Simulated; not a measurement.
System: PbCl, net charge 1, singlet state. SMILES: [Pb+][Cl]
Geometry: optimised at B3LYP-D3(BJ)/def2-TZVP.

Wanted: vertical triplet-singlet gap, E(triplet) - E(singlet), in eV. Terms: each state is the SCF solution reached for its charge and spin; LANL2DZ with its own core potentials from Na on; spin-orbit terms left out; six Cartesian d functions in 6-31G* and its kin unless marked 5d; def2 sets with scalar-relativistic core potentials past Kr; open shells spin-unrestricted. Ab initio and DFT rows: single points at B3LYP-D3(BJ) geometries. The spin state of an ion or metal species was assumed, not searched. Levels can end on unlike triplets.

```tsv
species	coefficient	E at B3LYP/6-31G* with LANL2DZ past Ar, Eh	E at B3LYP/def2-TZVPD, Eh
charge 1, triplet	+1	-463.28824	-652.80316
charge 1, singlet	-1	-463.44113	-652.95820
```

 1 Eh = 27.2114 eV.

Task: Compute it at each level from the table.

Result: 
- B3LYP/6-31G* with LANL2DZ past Ar: the sum of coefficient times E is 0.15289 Eh, or 4.160 eV. Result: 4.16 eV.
- B3LYP/def2-TZVPD: the sum of coefficient times E is 0.15504 Eh, or 4.219 eV. Result: 4.22 eV.
